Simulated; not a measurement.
The input (input.yaml):

```yaml
crystal:
  periodic: [false, false, false]
  atoms:
    - { symbol: Si, position_ang: [0.0, 0.0, 0.0] }
    - { symbol: H, position_ang: [0.0, 0.0, 1.46] }
    - { symbol: "N", position_ang: [1.7163, 0.0, -0.6061] }
    - { symbol: H, position_ang: [2.2145, -0.918, -0.7868] }
    - { symbol: H, position_ang: [2.2175, 0.918, -0.7783] }
    - { symbol: "N", position_ang: [-0.8572, 1.4851, -0.6061] }
    - { symbol: H, position_ang: [-1.8773, 1.43, -0.8888] }
    - { symbol: H, position_ang: [-0.3367, 2.4058, -0.6766] }
    - { symbol: O, position_ang: [-0.7913, -1.3709, -0.5594] }
    - { symbol: Si, position_ang: [-1.673, -2.4329, 0.3983] }
    - { symbol: H, position_ang: [-1.2634, -2.287, 1.792] }
    - { symbol: H, position_ang: [-3.0964, -2.1323, 0.2761] }
    - { symbol: H, position_ang: [-1.4264, -3.8036, -0.0398] }
basis:
  gaussian: { orbitals: "6-31G" }
hamiltonian:
  xc: pbe
  dispersion: d4
relax:
  f_tol: 0.02
  max_steps: 40
```

Command:

```bash
$ dft run input.yaml --threads 1 --pin off --max-ram 2048MiB --backend cpu --events-out ev --progress --plain --runs-dir out
```

Hardware: 1 thread of Arm Neoverse V2, with other jobs on the host.

Roughly how long does this run take, and how much memory?

80 s, with a peak of 0.15 GiB, for 21 ionic steps.
